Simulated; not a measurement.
Es XXII, configuration [Xe] 4f14 5d10.

Calculated with a radial shooting solver on a logarithmic mesh with Libxc functionals: scalar-relativistic Kohn-Sham, PBE, spin-unpolarised, spherical densities, finite nucleus; Fermi nuclear charge, rms radius 5.85 fm (estimated from 0.836 A^(1/3) + 0.57 fm).

Energy parts (eV):
part                       energy
total                  -915721.32
kinetic                1113573.15
electron-nucleus      -2313894.53
Hartree                 298779.90
exchange-correlation    -14179.84

Orbitals (lengths in bohr, moments of r in powers of bohr):
orbital,occ.,eigenvalue (eV),<r>
1s,2,-139464.0,0.01220
2s,2,-27224.81,0.05115
2p,6,-22079.73,0.04873
3s,2,-7386.592,0.1322
3p,6,-5981.738,0.1382
3d,10,-4896.849,0.1262
4s,2,-2302.513,0.2836
4p,6,-1843.610,0.3085
4d,10,-1429.709,0.3184
4f,14,-1010.064,0.3075
5s,2,-870.9744,0.5667
5p,6,-718.1026,0.6313
5d,10,-567.8711,0.6995
6s,0,-437.9769,1.029
6p,0,-379.0351,1.141

The highest occupied level is 5d at -567.87 eV. The density falls to 0.001 e/bohr^3 at r = 1.69 bohr. The electron density at the nucleus is 1.255e+07 e/bohr^3 (large components only). For comparison, the ionisation energy in NIST's Atomic Spectra Database is 576 eV (theoretical). In exact Kohn-Sham theory the highest level is minus the ionisation energy, but local and semilocal functionals leave it too shallow, through self-interaction and a potential that decays too fast; potentials with the right tail come closer.

Beside tabulated values, note that scalar-relativistic runs lack spin-orbit coupling.

Timing: the calculation behind this took 0.16 s on one thread (processor not recorded).
